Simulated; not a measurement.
Exchange energies: the exact (Fock) value of the Kohn-Sham orbitals and density-functional approximations, in hartree. Species: Bi4+ [Xe] 4f14 5d10 6s1; Ac2+ [Rn] 7s1; Al3+ [Ne]; Rg [Rn] 5f14 6d10 7s1. Method: non-relativistic Kohn-Sham, r2SCAN, spin-polarised, spherical densities, point nucleus; meta-GGA in the generalised Kohn-Sham scheme; computed with a radial shooting solver on a logarithmic mesh with Libxc functionals. Every spin shell is full or empty, so the densities are truly spherical. Functionals are evaluated on that one density, not self-consistently.

functional      Bi4+      Ac2+      Al3+        Rg
exact       -365.182  -408.098  -17.4302  -586.990
LDA          -351.36   -393.07   -15.922   -567.59
PBEsol       -358.58   -400.86   -16.771   -577.57
revPBE       -364.12   -406.84   -17.406   -585.25
RPBE         -364.24   -406.96   -17.432   -585.39
PW91         -365.20   -408.07   -17.384   -586.98
OPTX         -372.16   -416.08   -17.426   -600.09
B86b         -365.04   -407.87   -17.429   -586.62
EV93         -363.20   -405.69   -17.698   -583.35
TPSS         -363.48   -406.07   -17.475   -583.89
SCAN         -365.29   -408.09   -17.487   -586.64
r2SCAN       -364.45   -407.12   -17.451   -585.40
MS2          -362.64   -405.19   -17.459   -582.81
Tao-Mo       -362.03   -404.52   -17.420   -582.00
TASK         -358.61   -400.77   -16.996   -577.46

Time and hardware: 4 timed runs behind this needed 0.08 to 0.37 s of wall time each, on one thread (processor not recorded).
